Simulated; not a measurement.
Reactions of CH$_{4}$BClO (`OCBCl`).

Gas-phase electronic energies from the program, PBE0-D4/def2-TZVP geometries. CCSD(T)/CBS is the MP2 limit (def2-TZVPP, def2-QZVPP) plus CCSD(T) − MP2 in def2-TZVPP, frozen cores. This one scheme is used for every species. DFT in def2-TZVPP. B3LYP here is the variant with VWN-RPA as its local correlation; programs differ in this. For Se outer-core shells are correlated without core-valence functions, which leaves a few kJ/mol of doubt a bond. Scalar relativity is left out up to krypton. One conformer a species, not always the lowest. Close contacts that the SMILES don't draw, and that count in the energies: B···O 1.69 Å in `OC[BH][AlH][SH]`; O···B 1.68 Å in `BCO`.

```csv
reaction,B3LYP-D4 (eV),ωB97X-V (eV),r2SCAN-D4 (eV)
`OCBCl` → `OBCCl`,-0.90,-0.87,-0.88
`OCBCl` + H₂Se → `ClB[SeH]` + CH₃OH,-0.68,-0.65,-0.69
`OCBCl` + `[AlH2][SH]` → `OC[BH][AlH][SH]` + HCl,1.40,1.36,1.33
`OCBCl` + silanol → `OCBO[SiH3]` + HCl,-0.39,-0.36,-0.30
`OCBCl` + acetic acid → `CC(=O)OBCl` + CH₃OH,-1.00,-0.96,-0.94
`OCBCl` + H–F → `OCBF` + HCl,-0.50,-0.50,-0.47
`OCBCl` + H₂ → `BCO` + HCl,0.93,0.87,0.92
`OCBCl` + `N=C=O` → `O=C=NBCl` + CH₃OH,-1.08,-1.00,-1.02
`OCBCl` + H₂S → `SBCl` + CH₃OH,-0.77,-0.74,-0.79
`OCBCl` + `OCF` → `OC(F)BCl` + CH₃OH,0.25,0.25,0.29
```

(1) Give the CCSD(T)/CBS values in the same order. (Estimate.)

Largest T1 diagnostic: 0.018, for `N=C=O`.

## Answers

(1) Computed: -0.92, -0.73, 1.33, -0.37, -0.99, -0.42, 0.87, -1.02, -0.77, 0.26 eV.

Wall times of runs on species here (2 to 12 atoms): PBE0-D4/def2-TZVPP single point (22 runs), 0.05 to 3.5 s each; PBE0-D4/def2-TZVP vibrational analysis (20 runs), 0.15 s to 2.7 min each. They ran on 2 to 4 threads of various AMD EPYC, Arm Neoverse and Intel Xeon processors (where recorded). Some hosts were shared, and the program was a development build.
